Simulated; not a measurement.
A short molecular-dynamics run on CH5BGeO, SMILES `B1[CH2][GeH2][O]1`.

```yaml
crystal:
  periodic: [false, false, false]
  atoms:
    - {symbol: B, position_ang: [-0.462168, -0.149717, 1.163940]}
    - {symbol: C, position_ang: [0.748965, -0.611587, 0.221055]}
    - {symbol: Ge, position_ang: [-0.179622, 0.549356, -1.040640]}
    - {symbol: O, position_ang: [-1.257654, 0.694138, 0.454118]}
    - {symbol: H, position_ang: [-0.702662, -0.444491, 2.301600]}
    - {symbol: H, position_ang: [0.783666, -1.671962, -0.032835]}
    - {symbol: H, position_ang: [1.746050, -0.292610, 0.527878]}
    - {symbol: H, position_ang: [-0.983369, -0.047378, -2.207569]}
    - {symbol: H, position_ang: [0.395296, 1.928050, -1.404646]}
basis:
  gaussian: {orbitals: "6-31G*"}
hamiltonian: {xc: {name: r2SCAN}}
md: {timestep: 2 fs, n_steps: 50, ensemble: nve, temperature: 700, initial_velocities: maxwell_boltzmann, seed: 796}
```

```sh
$ dft run in.yaml --threads 2 --pin off --events-out ev --progress --plain --max-ram 4352MiB
```

```tsv
step	time (fs)	potential energy (eV)	kinetic (eV)	T (K)	conserved (eV)
0	0.0	-60350.6644	0.6334	700	-60350.0310
1	2.0	-60350.5708	0.5530	611	-60350.0178
2	4.0	-60350.4181	0.4059	449	-60350.0122
3	6.0	-60350.3100	0.2993	331	-60350.0106
4	8.0	-60350.2641	0.2496	276	-60350.0145
5	10.0	-60350.2250	0.2076	229	-60350.0174
6	12.0	-60350.1698	0.1608	178	-60350.0090
7	14.0	-60350.1960	0.1821	201	-60350.0139
8	16.0	-60350.2510	0.2335	258	-60350.0174
9	18.0	-60350.2737	0.2580	285	-60350.0157
10	20.0	-60350.2860	0.2748	304	-60350.0112
11	22.0	-60350.3531	0.3405	376	-60350.0127
12	24.0	-60350.4400	0.4150	459	-60350.0250
13	26.0	-60350.3945	0.3781	418	-60350.0164
14	28.0	-60350.3370	0.3305	365	-60350.0065
15	30.0	-60350.3888	0.3691	408	-60350.0197
16	32.0	-60350.3935	0.3755	415	-60350.0181
17	34.0	-60350.3496	0.3344	370	-60350.0152
18	36.0	-60350.3082	0.2952	326	-60350.0130
19	38.0	-60350.2983	0.2838	314	-60350.0145
20	40.0	-60350.2998	0.2836	313	-60350.0162
21	42.0	-60350.2943	0.2818	311	-60350.0125
22	44.0	-60350.3322	0.3197	353	-60350.0126
23	46.0	-60350.4078	0.3884	429	-60350.0194
24	48.0	-60350.4281	0.4072	450	-60350.0210
25	50.0	-60350.3600	0.3436	380	-60350.0163
26	52.0	-60350.2786	0.2716	300	-60350.0069
27	54.0	-60350.2968	0.2798	309	-60350.0170
28	56.0	-60350.2929	0.2732	302	-60350.0197
29	58.0	-60350.2330	0.2237	247	-60350.0093
30	60.0	-60350.2539	0.2414	267	-60350.0125
31	62.0	-60350.3186	0.3003	332	-60350.0183
32	64.0	-60350.3421	0.3269	361	-60350.0152
33	66.0	-60350.3538	0.3398	376	-60350.0141
34	68.0	-60350.3814	0.3685	407	-60350.0129
35	70.0	-60350.4326	0.4137	457	-60350.0190
36	72.0	-60350.4259	0.4060	449	-60350.0199
37	74.0	-60350.3549	0.3427	379	-60350.0122
38	76.0	-60350.3211	0.3083	341	-60350.0128
39	78.0	-60350.3213	0.3031	335	-60350.0183
40	80.0	-60350.2829	0.2663	294	-60350.0166
41	82.0	-60350.2260	0.2168	240	-60350.0092
42	84.0	-60350.2508	0.2402	265	-60350.0105
43	86.0	-60350.3333	0.3137	347	-60350.0196
44	88.0	-60350.3591	0.3438	380	-60350.0153
45	90.0	-60350.3836	0.3720	411	-60350.0117
46	92.0	-60350.4513	0.4330	479	-60350.0183
47	94.0	-60350.4760	0.4565	504	-60350.0196
48	96.0	-60350.4285	0.4123	456	-60350.0162
49	98.0	-60350.3582	0.3464	383	-60350.0118
50	100.0	-60350.3300	0.3169	350	-60350.0131
```

Velocities are drawn at the set temperature; a run this short doesn't reach equilibrium.

Frames (Å, forces in eV/Å):

```xyz
9
time=0.0 fs
B    -0.462   -0.150    1.164    0.159   -0.172    0.151
C     0.749   -0.612    0.221    0.022   -0.030    0.037
Ge   -0.180    0.549   -1.041    0.215   -0.033   -0.288
O    -1.258    0.694    0.454   -0.478    0.276    0.142
H    -0.703   -0.444    2.302   -0.045   -0.002    0.081
H     0.784   -1.672   -0.033    0.015   -0.149   -0.056
H     1.746   -0.293    0.528    0.152    0.047    0.023
H    -0.983   -0.047   -2.208   -0.058   -0.023   -0.067
H     0.395    1.928   -1.405    0.018    0.087   -0.022
9
time=4.0 fs
B    -0.488   -0.157    1.127    1.195    0.093    0.870
C     0.782   -0.608    0.237   -1.228    0.187   -0.558
Ge   -0.173    0.543   -1.046   -0.446    1.257   -0.567
O    -1.287    0.706    0.495   -0.152    0.297   -1.139
H    -0.633   -0.425    2.262   -0.329   -0.368    0.708
H     0.693   -1.671   -0.005    0.614   -0.070   -0.055
H     1.772   -0.243    0.513    0.082   -0.327    0.033
H    -1.170    0.076   -2.199    0.633    0.043    0.436
H     0.408    2.027   -1.417   -0.369   -1.111    0.273
9
time=8.0 fs
B    -0.498   -0.163    1.103    0.968    0.161    2.725
C     0.801   -0.602    0.245   -1.372   -0.127   -0.929
Ge   -0.166    0.540   -1.053   -1.054    0.966    0.119
O    -1.317    0.720    0.525    0.630   -0.204   -1.500
H    -0.610   -0.455    2.304   -0.224   -0.121   -0.676
H     0.691   -1.680    0.015    0.691    0.321    0.010
H     1.808   -0.240    0.504   -0.314   -0.371   -0.011
H    -1.268    0.201   -2.131    0.644   -0.270    0.156
H     0.371    1.974   -1.392    0.031   -0.355    0.105
9
time=12.0 fs
B    -0.495   -0.166    1.115    0.256    0.708    1.509
C     0.801   -0.597    0.242   -1.459    0.237   -0.835
Ge   -0.162    0.538   -1.059   -1.208   -0.282    1.549
O    -1.341    0.732    0.542    1.710   -0.953   -1.207
H    -0.623   -0.507    2.266   -0.246   -0.199   -0.003
H     0.788   -1.658    0.033    0.107   -0.505   -0.218
H     1.808   -0.286    0.495    0.165    0.300    0.144
H    -1.275    0.284   -2.047   -0.080   -0.655   -0.672
H     0.345    1.882   -1.354    0.756    1.349   -0.267
9
time=16.0 fs
B    -0.488   -0.160    1.149   -0.321    0.636   -0.121
C     0.785   -0.591    0.229   -0.009   -0.783   -0.320
Ge   -0.161    0.536   -1.062   -0.929    1.206    1.311
O    -1.349    0.736    0.547    2.281   -1.188   -0.831
H    -0.674   -0.590    2.231   -0.206   -0.180    0.624
H     0.902   -1.682    0.023   -0.502    0.562   -0.027
H     1.815   -0.292    0.503   -0.506    0.459   -0.077
H    -1.283    0.273   -2.054    0.107   -0.528   -0.530
H     0.416    1.952   -1.348    0.085   -0.184   -0.030
9
time=20.0 fs
B    -0.485   -0.146    1.182   -0.664   -0.677    0.035
C     0.767   -0.593    0.212   -0.072    0.175    0.437
Ge   -0.161    0.536   -1.063   -1.124    1.709    0.536
O    -1.335    0.728    0.543    1.953   -0.734   -0.596
H    -0.751   -0.690    2.268    0.207    0.623   -0.543
H     0.945   -1.647    0.006   -0.466   -0.312   -0.113
H     1.760   -0.229    0.503   -0.082    0.433   -0.069
H    -1.271    0.183   -2.136    0.747   -0.104    0.229
H     0.503    2.006   -1.350   -0.498   -1.114    0.084
9
time=24.0 fs
B    -0.491   -0.141    1.215   -0.090   -1.194   -1.228
C     0.748   -0.593    0.200   -0.131    0.442    0.853
Ge   -0.164    0.540   -1.062   -1.192    0.391    0.704
O    -1.303    0.713    0.534    0.887    0.161   -0.557
H    -0.801   -0.705    2.242    0.154    0.496    0.096
H     0.921   -1.646   -0.026   -0.035   -0.084    0.086
H     1.689   -0.107    0.491    0.152   -0.209   -0.108
H    -1.155    0.076   -2.190    0.462    0.098    0.274
H     0.522    1.907   -1.341   -0.208   -0.102   -0.120
9
time=28.0 fs
B    -0.498   -0.152    1.230    0.720   -1.043   -2.117
C     0.728   -0.588    0.199    0.219    0.035    0.948
Ge   -0.170    0.545   -1.060   -1.042   -1.138    1.353
O    -1.263    0.700    0.520   -0.395    1.007   -0.610
H    -0.831   -0.650    2.238   -0.065    0.036    0.889
H     0.890   -1.656   -0.045    0.266    0.518    0.276
H     1.639   -0.016    0.464    0.158   -0.793   -0.027
H    -0.974   -0.021   -2.211   -0.339   -0.054   -0.314
H     0.516    1.804   -1.353    0.479    1.432   -0.400
9
time=32.0 fs
B    -0.496   -0.178    1.218    0.345   -0.928   -0.263
C     0.710   -0.582    0.209    0.237    0.198    0.828
Ge   -0.177    0.547   -1.055    0.152    0.068    0.208
O    -1.226    0.696    0.499   -1.322    1.252   -0.376
H    -0.861   -0.577    2.336    0.413    0.367   -0.709
H     0.899   -1.611   -0.029    0.365   -0.645   -0.071
H     1.621   -0.033    0.437    0.610   -0.319    0.361
H    -0.835   -0.121   -2.268   -0.394    0.173   -0.037
H     0.561    1.878   -1.416   -0.406   -0.166    0.059
9
time=36.0 fs
B    -0.489   -0.216    1.201   -0.122    0.702   -0.063
C     0.697   -0.575    0.230    2.139   -1.469    0.082
Ge   -0.184    0.550   -1.050    0.809    0.358   -1.085
O    -1.201    0.704    0.475   -1.555    0.682    0.240
H    -0.835   -0.458    2.347    0.262   -0.147   -0.506
H     0.954   -1.629   -0.015   -0.271    0.410    0.064
H     1.676   -0.106    0.460   -0.309   -0.148    0.353
H    -0.755   -0.194   -2.329   -0.219    0.515    0.578
H     0.554    1.940   -1.473   -0.732   -0.904    0.335
9
time=40.0 fs
B    -0.483   -0.244    1.181   -0.209    2.081   -1.021
C     0.710   -0.586    0.252    1.830   -1.023   -0.434
Ge   -0.190    0.553   -1.046    0.988   -0.628   -0.687
O    -1.191    0.719    0.454   -1.374   -0.139    0.768
H    -0.775   -0.362    2.300   -0.241   -0.634    0.883
H     0.975   -1.610    0.003   -0.322   -0.451   -0.219
H     1.699   -0.197    0.537   -0.201    0.358    0.359
H    -0.713   -0.195   -2.310   -0.407    0.228    0.293
H     0.443    1.881   -1.484   -0.064    0.207    0.058
9
time=44.0 fs
B    -0.481   -0.244    1.150   -0.607    1.930    0.813
C     0.745   -0.609    0.269    0.674   -0.680   -0.774
Ge   -0.194    0.555   -1.044    1.272   -1.260    0.247
O    -1.195    0.732    0.440   -1.071   -0.651    1.026
H    -0.741   -0.355    2.344   -0.007   -0.435   -0.624
H     0.949   -1.647   -0.009   -0.145   -0.132   -0.104
H     1.693   -0.238    0.668    0.053    0.287    0.082
H    -0.734   -0.164   -2.252   -0.665   -0.331   -0.391
H     0.324    1.859   -1.489    0.498    1.274   -0.274
9
time=48.0 fs
B    -0.486   -0.218    1.129   -0.027    0.822    0.829
C     0.789   -0.641    0.277   -0.423    0.097   -0.416
Ge   -0.194    0.555   -1.042    1.717    0.156   -0.738
O    -1.209    0.739    0.435   -0.752   -0.599    0.899
H    -0.712   -0.414    2.315   -0.145   -0.163   -0.521
H     0.902   -1.701   -0.035    0.193    0.560    0.227
H     1.686   -0.242    0.805   -0.266   -0.300   -0.639
H    -0.848   -0.173   -2.239   -0.217   -0.015    0.122
H     0.266    1.993   -1.524   -0.079   -0.557    0.237
9
time=52.0 fs
B    -0.492   -0.179    1.118    0.702   -0.436   -0.235
C     0.827   -0.670    0.278   -2.416    1.842   -0.353
Ge   -0.192    0.554   -1.042    1.232    0.275   -1.154
O    -1.230    0.741    0.439   -0.422   -0.198    0.490
H    -0.708   -0.502    2.223   -0.423   -0.118    0.776
H     0.884   -1.696   -0.034    0.362   -0.596   -0.059
H     1.656   -0.280    0.857    0.732   -0.008   -0.364
H    -0.996   -0.185   -2.208    0.358    0.321    0.587
H     0.203    2.060   -1.528   -0.125   -1.081    0.312
9
time=56.0 fs
B    -0.489   -0.147    1.107    0.342   -1.842    1.272
C     0.836   -0.679    0.276   -1.637    1.203   -0.316
Ge   -0.186    0.554   -1.043    0.584   -0.785   -0.218
O    -1.255    0.740    0.448    0.092    0.053    0.087
H    -0.761   -0.599    2.215   -0.049    0.463   -0.288
H     0.915   -1.743   -0.032   -0.047    0.620    0.230
H     1.716   -0.327    0.843    0.063   -0.023   -0.702
H    -1.094   -0.155   -2.098    0.318    0.038    0.099
H     0.125    1.979   -1.490    0.334    0.273   -0.163
9
time=60.0 fs
B    -0.481   -0.140    1.112   -0.349   -1.580    1.113
C     0.825   -0.671    0.269   -0.665    1.604   -0.120
Ge   -0.179    0.553   -1.045    0.264   -1.143    0.887
O    -1.278    0.740    0.458    0.964   -0.217    0.039
H    -0.823   -0.633    2.180    0.159    0.421   -0.152
H     0.939   -1.722   -0.004   -0.425   -0.058   -0.117
H     1.790   -0.371    0.729   -0.409    0.308   -0.500
H    -1.150   -0.121   -1.977   -0.137   -0.426   -0.702
H     0.098    1.939   -1.476    0.597    1.092   -0.449
9
time=64.0 fs
B    -0.477   -0.154    1.132   -0.609   -0.050   -0.390
C     0.803   -0.643    0.260   -0.527    0.839   -0.488
Ge   -0.172    0.549   -1.046   -0.516    0.360    0.183
O    -1.293    0.738    0.468    1.615   -0.575    0.071
H    -0.867   -0.611    2.135   -0.032   -0.268    0.961
H     0.901   -1.703    0.010   -0.517   -0.110   -0.192
H     1.816   -0.367    0.545    0.078    0.585    0.180
H    -1.214   -0.142   -1.950    0.337   -0.040   -0.425
H     0.154    2.033   -1.521    0.170   -0.740    0.100
9
time=68.0 fs
B    -0.483   -0.171    1.149   -1.003    0.394    0.412
C     0.776   -0.604    0.245    0.551   -0.200   -0.532
Ge   -0.166    0.546   -1.046   -1.403    0.526   -0.393
O    -1.293    0.730    0.479    1.412   -0.570    0.030
H    -0.904   -0.615    2.205    0.458    0.059   -0.225
H     0.790   -1.692   -0.003   -0.049    0.600    0.002
H     1.833   -0.286    0.382   -0.668   -0.089    0.424
H    -1.229   -0.170   -1.988    0.748    0.350    0.001
H     0.239    2.031   -1.555   -0.046   -1.069    0.281
9
time=72.0 fs
B    -0.502   -0.181    1.171   -0.110    0.601    0.228
C     0.754   -0.567    0.224   -0.454    0.075   -0.032
Ge   -0.163    0.544   -1.046   -1.657   -0.409    0.180
O    -1.279    0.717    0.490    0.389   -0.069   -0.133
H    -0.880   -0.616    2.254    0.361    0.095   -0.450
H     0.671   -1.615   -0.022    0.502   -0.610   -0.242
H     1.773   -0.212    0.286    0.463   -0.259    0.741
H    -1.138   -0.151   -2.031    0.257    0.130   -0.183
H     0.321    1.884   -1.551    0.249    0.446   -0.109
9
time=76.0 fs
B    -0.521   -0.183    1.194    1.391    0.578   -1.073
C     0.729   -0.531    0.202    0.332   -1.432    0.513
Ge   -0.163    0.541   -1.047   -1.239   -0.074    0.381
O    -1.262    0.704    0.499   -0.907    0.724   -0.430
H    -0.806   -0.607    2.251   -0.215   -0.241    0.621
H     0.628   -1.601   -0.069    0.735    0.199    0.061
H     1.762   -0.181    0.298    0.008   -0.546    0.589
H    -1.011   -0.114   -2.106   -0.388   -0.210   -0.492
H     0.442    1.798   -1.562    0.283    1.002   -0.170
9
time=80.0 fs
B    -0.523   -0.178    1.205    1.578   -0.349   -0.288
C     0.707   -0.512    0.188    1.501   -2.045    1.351
Ge   -0.166    0.539   -1.047   -0.463    1.542   -1.212
O    -1.253    0.697    0.505   -1.597    1.171   -0.573
H    -0.756   -0.622    2.314   -0.126    0.269   -0.334
H     0.689   -1.571   -0.111    0.324   -0.063    0.117
H     1.756   -0.225    0.398   -0.431   -0.217    0.179
H    -0.931   -0.100   -2.242   -0.106    0.124    0.289
H     0.592    1.843   -1.591   -0.680   -0.434    0.471
9
time=84.0 fs
B    -0.502   -0.177    1.210    0.742   -0.353   -0.534
C     0.703   -0.519    0.190    0.933   -2.174    1.355
Ge   -0.170    0.539   -1.049   -0.069    1.598   -1.359
O    -1.259    0.701    0.505   -1.003    0.689   -0.357
H    -0.726   -0.602    2.338   -0.065    0.387   -0.487
H     0.800   -1.555   -0.137   -0.212   -0.460    0.092
H     1.704   -0.296    0.530    0.499    0.563    0.063
H    -0.870   -0.071   -2.338    0.007    0.212    0.771
H     0.648    1.837   -1.555   -0.832   -0.462    0.455
9
time=88.0 fs
B    -0.471   -0.180    1.207   -0.404    0.464   -1.696
C     0.713   -0.554    0.209    1.542   -1.771    0.899
Ge   -0.174    0.542   -1.054   -0.086    0.317    0.517
O    -1.274    0.712    0.502    0.246   -0.228   -0.187
H    -0.708   -0.530    2.303   -0.155   -0.041    0.638
H     0.881   -1.595   -0.143   -0.400    0.206    0.413
H     1.699   -0.294    0.662   -0.388    0.344   -0.601
H    -0.814   -0.014   -2.328   -0.398   -0.209    0.094
H     0.588    1.774   -1.454    0.042    0.919   -0.078
9
time=92.0 fs
B    -0.446   -0.178    1.183   -1.571    0.532   -0.206
C     0.740   -0.610    0.239    0.019    0.330    0.010
Ge   -0.178    0.547   -1.057    0.401   -0.019    1.642
O    -1.287    0.720    0.497    1.161   -0.879   -0.273
H    -0.708   -0.456    2.338    0.179    0.074   -0.279
H     0.907   -1.623   -0.094   -0.048   -0.588    0.160
H     1.657   -0.238    0.713    0.289    0.132   -0.442
H    -0.817    0.012   -2.303   -0.571   -0.378   -0.451
H     0.525    1.838   -1.360    0.140    0.796   -0.161
9
time=96.0 fs
B    -0.443   -0.168    1.155   -1.467    0.393    0.833
C     0.769   -0.664    0.269   -0.686    0.846   -0.746
Ge   -0.182    0.551   -1.058    0.643    0.536    0.674
O    -1.290    0.721    0.489    1.307   -0.956   -0.517
H    -0.685   -0.374    2.341    0.201   -0.051   -0.475
H     0.922   -1.715   -0.014    0.088    0.321    0.254
H     1.650   -0.164    0.695    0.335   -0.348   -0.332
H    -0.898   -0.011   -2.331    0.035    0.155    0.345
H     0.477    2.007   -1.290   -0.456   -0.896   -0.036
9
time=100.0 fs
B    -0.459   -0.153    1.137   -0.015   -0.039    0.470
C     0.789   -0.705    0.291   -0.834    1.860   -0.752
Ge   -0.184    0.556   -1.057    0.350   -0.115    0.225
O    -1.280    0.712    0.476    0.647   -0.466   -0.808
H    -0.636   -0.301    2.289   -0.172   -0.318    0.767
H     0.950   -1.773    0.099    0.072    0.309   -0.078
H     1.689   -0.143    0.626   -0.148   -0.677   -0.175
H    -0.978   -0.014   -2.314    0.302    0.354    0.526
H     0.369    2.057   -1.227   -0.201   -0.909   -0.175
```

Run time 2.6 min (2 threads of an Arm Neoverse V1 on a shared host); peak host memory 0.14 GiB.
